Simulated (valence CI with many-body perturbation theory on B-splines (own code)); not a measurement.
# Ds⁹⁵⁺: E2, M1 decay

Computed by valence CI with perturbative core correlation (CI+MBPT): five valence electrons over a frozen Dirac-Fock core [Ne], radial functions for each j: 9 s, 9 p, 8 d, 6 f, 3 g, 1 h, with the one-electron correlation potential Σ1, the two-electron term Σ2, the three-electron term Σ3, Breit, model QED; selected CI, second order for the rest (own B-spline code, finite nucleus).

No measured spectrum was set against this ion. As an estimate, large intervals hold to a few tenths of a per cent, small ones and those within an open d or f shell to about a per cent. Among the levels kept, up to 620 cm⁻¹ of a level comes from second order outside the variational space, and about a tenth of that is noise between levels of different J, which matters for small intervals.

Lines 1 to 25 of 25 in falling wavelength, among levels below 4127.3 eV, chosen from the decays that carry over 1 % of a level's rate. Wavelengths and rates use the calculated energies. Electric multipoles are in the length gauge, E1 and E2 with the static RPA response of the core. Weak lines are less certain than strong ones. Lines between different terms over intervals too small for the method are left out, as are lines whose strength nearly cancels.

Levels are named by their leading jj configuration (3d3/2^4 stands for four electrons in 3d with j = 3/2), which in mixed levels can hold well under half, so a name can repeat and another be missing. Letters in brackets count levels of one name in rising energy.

```
λ vac (nm)                               Upper                           Lower  Type   A (s⁻¹)  Branch %
     2.463      (3s^2 3p1/2 3p3/2 3d5/2) J=9/2  (3s^2 3p1/2 3p3/2 3d3/2) J=7/2    M1  7.08e+08       5.6
    0.4705  (3s^2 3p1/2 3p3/2 3d5/2) J=7/2 [a]      (3s^2 3p1/2^2 3d5/2) J=5/2    M1  8.81e+10      89.5
    0.4705  (3s^2 3p1/2 3p3/2 3d5/2) J=7/2 [a]      (3s^2 3p1/2^2 3d5/2) J=5/2    E2  1.57e+09       1.6
    0.4672      (3s^2 3p1/2 3p3/2 3d5/2) J=9/2      (3s^2 3p1/2^2 3d5/2) J=5/2    E2  1.18e+10      94.0
    0.4665  (3s^2 3p1/2 3p3/2 3d3/2) J=5/2 [a]      (3s^2 3p1/2^2 3d3/2) J=3/2    M1  4.96e+10      34.0
    0.4665  (3s^2 3p1/2 3p3/2 3d3/2) J=5/2 [a]      (3s^2 3p1/2^2 3d3/2) J=3/2    E2  5.73e+09       3.9
    0.4663  (3s^2 3p1/2 3p3/2 3d5/2) J=3/2 [a]      (3s^2 3p1/2^2 3d5/2) J=5/2    M1  5.22e+10       2.2
    0.4653  (3s^2 3p1/2 3p3/2 3d5/2) J=5/2 [a]      (3s^2 3p1/2^2 3d5/2) J=5/2    M1  5.55e+10       2.7
    0.4649          (3s^2 3p1/2 3p3/2^2) J=3/2      (3s^2 3p1/2^2 3p3/2) J=3/2    M1  1.51e+11      95.9
    0.4649          (3s^2 3p1/2 3p3/2^2) J=3/2      (3s^2 3p1/2^2 3p3/2) J=3/2    E2  6.33e+09       4.0
    0.4646  (3s^2 3p1/2 3p3/2 3d3/2) J=1/2 [b]      (3s^2 3p1/2^2 3d3/2) J=3/2    M1  6.23e+10       1.2
    0.4635      (3s^2 3p1/2 3p3/2 3d3/2) J=7/2      (3s^2 3p1/2^2 3d3/2) J=3/2    E2  1.33e+10      63.2
    0.4621          (3s^2 3p1/2 3p3/2^2) J=5/2      (3s^2 3p1/2^2 3p3/2) J=3/2    M1  2.52e+10      24.1
    0.4621          (3s^2 3p1/2 3p3/2^2) J=5/2      (3s^2 3p1/2^2 3p3/2) J=3/2    E2  2.24e+10      21.4
    0.4575          (3s^2 3p1/2 3p3/2^2) J=1/2      (3s^2 3p1/2^2 3p3/2) J=3/2    M1  7.79e+10      77.4
    0.4575          (3s^2 3p1/2 3p3/2^2) J=1/2      (3s^2 3p1/2^2 3p3/2) J=3/2    E2  1.66e+10      16.5
    0.4573  (3s^2 3p1/2 3p3/2 3d5/2) J=3/2 [b]      (3s^2 3p1/2^2 3d5/2) J=5/2    M1  4.91e+10       1.4
    0.3666  (3s 3p1/2^2 3p3/2 3d3/2) J=5/2 [a]      (3s^2 3p1/2^2 3p3/2) J=3/2    E2  1.98e+10       3.3
    0.3653          (3s 3p1/2^2 3d3/2^2) J=3/2      (3s^2 3p1/2^2 3d3/2) J=3/2    E2  1.74e+10       8.0
    0.3646      (3s 3p1/2^2 3p3/2 3d3/2) J=7/2      (3s^2 3p1/2^2 3p3/2) J=3/2    E2  3.22e+10       9.1
    0.3634          (3s 3p1/2^2 3d3/2^2) J=5/2      (3s^2 3p1/2^2 3d3/2) J=3/2    E2  6.52e+10      17.3
    0.3595          (3s 3p1/2^2 3d3/2^2) J=1/2      (3s^2 3p1/2^2 3d3/2) J=3/2    E2  4.83e+10      17.8
    0.3161  (3s 3p1/2^2 3p3/2 3d5/2) J=7/2 [a]      (3s^2 3p1/2^2 3p3/2) J=3/2    E2  6.29e+10       1.3
    0.3154  (3s 3p1/2^2 3p3/2 3d5/2) J=3/2 [a]      (3s^2 3p1/2^2 3p3/2) J=3/2    E2  1.22e+11       1.2
    0.3126      (3s 3p1/2^2 3p3/2 3d5/2) J=1/2      (3s^2 3p1/2^2 3p3/2) J=3/2    E2  1.04e+11       2.9
```

The calculation behind this took 2.8 min of wall time on one thread of Arm Neoverse V1. The host was shared with other jobs.
